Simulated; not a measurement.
`[CH3][SnH2][SiH2]S` + `[Cl][InH2]` → `[CH3][SnH2][SiH2][InH][Cl]` + H₂S  (formal exchange of groups at the Si–S bond)

Gas-phase electronic energies from the program, PBE0-D4/def2-TZVP geometries. CCSD(T)/CBS adds triple-zeta CCSD(T) − MP2 to the extrapolated MP2 energy (def2 sets, frozen cores). This one scheme is used for every species. Functionals use def2-TZVPP. def2 core potentials past Kr. For In, Sn outer-core shells are correlated without core-valence functions, which leaves a few kJ/mol of doubt a bond. One conformer a species, not always the lowest.

Q: Is it downhill or uphill in electronic energy at CCSD(T)/CBS, and by how much? (Best estimate.)

A: the program gave: Nearly level: ΔE = -1.8 kJ/mol.

Q: What do these levels give: PBE-D4, ωB97X-V, B2PLYP, r2SCAN, CCSD/def2-TZVPP, CCSD/CBS(def2)? (Estimate.)

A: Computed: PBE-D4 -2.8, ωB97X-V 6.4, B2PLYP 3.8, r2SCAN 4.9, CCSD/def2-TZVPP 0.6, CCSD/CBS(def2) -0.2 kJ/mol.

Largest T1 diagnostic among the species: 0.014.

The D4 term adds −4.3 kJ/mol with B3LYP and −2.9 kJ/mol with PBE0; it sums over pairs of atoms, weighted by their polarisabilities, and B3LYP, whose exchange is more repulsive, gets the larger term. In def2-TZVPP, CCSD(T) changes the Hartree–Fock value by −17.9 kJ/mol (the triples alone add −1.7 kJ/mol) and MP2 changes it by −17.2 kJ/mol.

B3LYP here is the variant with VWN-RPA as its local correlation; programs differ in this.

Wall-clock times of runs on species here (3 to 13 atoms): PBE0-D4/def2-TZVPP single point (4 runs), 0.25 to 3.6 s each on 2 to 4 threads, plus one NVIDIA H100 GPU for one of the runs; PBE0-D4/def2-TZVP relaxation (4 runs), 0.6 s to 3.6 min each on 2 to 4 threads, plus one NVIDIA H100 GPU for one of the runs. They ran on various AMD EPYC and Arm Neoverse processors (where recorded). Some hosts and some GPUs were shared, and the program was a development build.
